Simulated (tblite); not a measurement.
C4H9O (SMILES CCCC[O]), doublet, at a GFN2-xTB geometry; GFN1-xTB with ALPB(water) (tblite).

tblite was given this input:
```
$ tblite run mol.xyz --method gfn1 --charge 0 --spin 1 --alpb water --json tblite.json --no-restart

# file mol.xyz
14

C      2.34449256    -0.09813638    -0.00073337
C      0.88937594    -0.48778015    -0.21704361
C     -0.04543918     0.71839659    -0.09204646
C     -1.50354472     0.27416734    -0.25316904
O     -2.00858632    -0.48751152     0.68447693
H      2.65776752     0.64052160    -0.73593568
H      2.48402591     0.32489821     0.99135532
H      2.98696168    -0.97020344    -0.09670548
H      0.58443175    -1.23051715     0.52249205
H      0.77427526    -0.93476375    -1.20784599
H      0.08186284     1.16614618     0.89499254
H      0.19852652     1.46432205    -0.85103369
H     -2.14713345     1.18699457    -0.35187235
H     -1.66133505    -0.18719037    -1.26330719
```

Problem. Write the output that tblite gives for this input, abridged.

Solution. 
```
xTB calculator
 | screened Coulomb repulsion
 | Coulomb electrostatics
 |  * isotropic Klopman-Ohno-Mataga-Nishimoto electrostatics
 |  * onsite third-order electrostatics
 | DFT-D3(BJ) dispersion correction
 | Interactions (3)
 | [1] alpb/gbsa reaction field model
 | [2] cds contribution to solvation
 | [3] empirical free energy shift and standard state/solvent correction

halogen bonding energy    0.0000000000000E+00 Eh
repulsion energy          1.9760669942922E-01 Eh
dispersion energy        -4.1661676525436E-03 Eh
interaction energy        3.3029733748521E-03 Eh
number of electrons       3.1000000000000E+01 e
integral cutoff           1.9731147476801E+01 bohr

------------------------------------------------------------
  cycle        total energy    energy error   density error
------------------------------------------------------------
      1     -17.72291653163  -1.7919660E+01   5.7616954E-01
      2     -17.91813727924  -1.9522075E-01   3.3746772E-01
      3     -17.91959012156  -1.4528423E-03   1.2078247E-01
      4     -17.92024360241  -6.5348084E-04   1.3882861E-02
      5     -17.92047481559  -2.3121319E-04   3.1646455E-03
      6     -17.92050036274  -2.5547142E-05   1.3150222E-03
      7     -17.92050520931  -4.8465764E-06   3.6096917E-04
      8     -17.92050563196  -4.2265172E-07   5.1883537E-05
      9     -17.92050563792  -5.9579541E-09   1.6923700E-05
------------------------------------------------------------

electronic energy        -1.8117249143073E+01 Eh
total energy             -1.7920505637921E+01 Eh

Post processing:
 | Mayer-Wiberg bond orders

[Info] JSON dump of results written to 'tblite.json'
```
